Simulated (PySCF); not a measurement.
C2H9FSi2, SMILES [SiH3][C@H]([SiH2]F)C. Heavy atoms are numbered as in [CH3:1][C@H:2]([SiH3:3])[SiH2:4][F:5]. Hydrogens are named by the atom that carries them.

Geometry optimised at PBE0-D3(BJ)/def2-SVP. The structure was generated by enumeration; whether it is a known compound was not checked. The values are those of a single conformer.

Computed with PBE/def2-TZVP (PySCF).

ESP charges are fitted to the potential on shells at 1.4 to 2.0 van der Waals radii. Atomic charges (e), one atom of each kind:

```
atom        Löwdin  meta-Löwdin  ESP fit    IAO  Mulliken
----------  ------  -----------  -------  -----  --------
C1 (CH3)     -0.32        -0.34    -0.53  -0.42     -0.38
C2 (CH)      -0.50        -0.53     0.04  -0.67     -0.20
Si3 (SiH3)    0.24         0.42     0.03   0.55      0.09
Si4 (SiH2)    0.18         0.89     0.38   1.04      0.42
F5            0.00        -0.49    -0.25  -0.52     -0.30
H on C1       0.13         0.12     0.15   0.15      0.14
H on C2       0.17         0.14     0.10   0.16      0.11
H on Si3     -0.03        -0.08    -0.04  -0.10     -0.02
H on Si4     -0.03        -0.11    -0.06  -0.14     -0.04
```

Computed Mayer and Wiberg (Löwdin basis) orders of the bonds:
| bond | Mayer | Wiberg |
|---|---|---|
| C1–C2 | 0.97 | 1.27 |
| C2–Si3 | 0.98 | 1.13 |
| C2–Si4 | 1.00 | 1.13 |
| Si4–F5 | 1.10 | 1.70 |
